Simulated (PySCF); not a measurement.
How PBE and PBE0 compare on the dipole moment of molecules with a metal or metalloid centre.

Values in D, from PySCF. Where two bases are given, the first is that of PBE. PBE0 is a level with its own limits.

```csv
system,basis,PBE,PBE0,PBE − PBE0
B(Me)(Vi)(NH2) singlet,def2-TZVP,1.33,1.27,0.05
Ga(H)(Et)2 singlet,def2-TZVP,0.79,0.77,0.02
Ga(H)(OH)2(OH2) singlet,def2-TZVP,0.86,0.97,-0.11
Ga(H)(Me)2(SH2) singlet,def2-TZVP,2.77,2.79,-0.02
[CH3][Ge]([CH3])([CH3])[SiH2]Cl singlet,def2-SVP,1.69,1.76,-0.08
C[SiH2]C#C[SiH](C)C singlet,def2-SVP,0.27,0.25,0.02
Be(SiH3)(GeH3) singlet,def2-TZVP,0.15,0.16,-0.01
Te(Me)(Et) singlet,def2-TZVP,1.36,1.41,-0.05
Si(Cl)2(OH)(SeH) singlet,def2-TZVP,1.96,2.03,-0.07
CO[Si](OC)(OC)S[SiH3] singlet,def2-SVP,1.88,1.89,-0.01
Al(Cl)3(NH3) singlet,def2-TZVP,6.10,6.22,-0.12
Be(F)(SiMe3) singlet,def2-TZVP,1.05,1.06,-0.01
N[SiH2]CC[SiH2]N singlet,def2-SVP,2.46,2.43,0.03
Cd(NH2)(OSiH3) singlet,def2-TZVP,2.64,2.62,0.03
OB(O)[O][Ge]([Cl])([Cl])[Cl] singlet,def2-TZVP,1.86,1.96,-0.10
Ge(H)(Et)(Vi)2 singlet,def2-SVP,0.53,0.49,0.04
Al(H)(Me)(iPr) singlet,def2-TZVP,0.69,0.67,0.01
Cd(iPr)(SH) singlet,def2-TZVP,2.54,2.58,-0.03
Te(I)2 singlet,def2-TZVP,0.73,0.82,-0.09
In(H)2(OEt) singlet,def2-TZVP,1.28,1.51,-0.22
C[Si](C)(C)C#C[Si](F)(F)F singlet,def2-SVP,4.28,4.49,-0.21
In(Me)3(NH3) singlet,def2-SVP,4.27,4.24,0.03
Ge(Cl)2(Br)(Et) singlet,def2-TZVP,2.84,2.90,-0.06
B(F)(Br)(Vi) singlet,def2-TZVP,1.98,2.13,-0.15
```

The mean difference from PBE0 is -0.05 D (median -0.03) and the mean absolute one 0.07 D (median 0.04); PBE lies above in 8 and below in 16 of 24 cases. It is closest for Be(SiH3)(GeH3) singlet (-0.01), CO[Si](OC)(OC)S[SiH3] singlet (-0.01), Al(H)(Me)(iPr) singlet (0.01) and furthest off for In(H)2(OEt) singlet (-0.22), C[Si](C)(C)C#C[Si](F)(F)F singlet (-0.21), B(F)(Br)(Vi) singlet (-0.15).
